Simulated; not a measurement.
Problem. These are the eigenvalues of the occupied orbitals of an atom or ion with whole-number occupations (hartree). Calculated with a radial shooting solver on a logarithmic mesh with Libxc functionals: Dirac Kohn-Sham, BLYP, spin-unpolarised, spherical densities, finite nucleus; Fermi nuclear charge, rms radius of each element as measured or else 0.836 A^(1/3) + 0.57 fm.

orbital  eigenvalue
1s1/2     -3717.181
2s1/2     -680.5984
2p1/2     -655.5892
2p3/2     -548.6656
3s1/2     -168.9474
3p1/2     -157.4944
3p3/2     -133.2342
3d3/2     -114.5485
3d5/2     -109.4919
4s1/2     -41.95792
4p1/2     -36.87182
4p3/2     -30.73306
4d3/2     -22.47990
4d5/2     -21.33757
4f5/2     -10.54709
4f7/2     -10.26691
5s1/2      -9.55477
5p1/2      -7.68231
5p3/2      -6.36201
5d3/2      -3.64935
5d5/2      -3.46458
6s1/2      -2.38971
6p1/2      -1.87700
6p3/2      -1.66011

Which element is it, and in what charge state? The configuration may be excited. Open shells, if any, fill j = l - 1/2 first.

Solution. Z = 87, francium, charge +4: Fr4+ in [Hg] 6p3. The list shows which subshells hold electrons but not how many an open one holds; the 1s level, -3717.2 hartree, gives Z - s = 86.2 by -(Z - s)^2/2, which with screening and relativity narrows Z to a few neighbours, and the depths of the outer levels then fix element, charge and occupations together.

Time and hardware: the calculation behind this needed 0.24 s on one thread (processor not recorded).
